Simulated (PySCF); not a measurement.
BeO, SMILES [Be]=[O]. Atoms are numbered in the order given.

```xyz
2

Be     0.0000     0.0000    -0.8825
O      0.0000     0.0000     0.4412
```

Geometry optimised at B3LYP-D3(BJ)/def2-TZVPD.

Method: PBE/def2-TZVPD (PySCF).

ESP charges are fitted to the potential on shells at 1.4 to 2.0 van der Waals radii. Atomic charges (e):

| atom | IAO | meta-Löwdin | ESP fit |
|---|---|---|---|
| Be1 | ___ | 1.38 | 0.94 |
| O2 | ___ | -1.38 | -0.94 |

### Question
Fill in the missing entries. (An estimate is asked for; the answer gives what the named calculation found.)

### Answer

- Be1, IAO: 1.71
- O2, IAO: -1.71
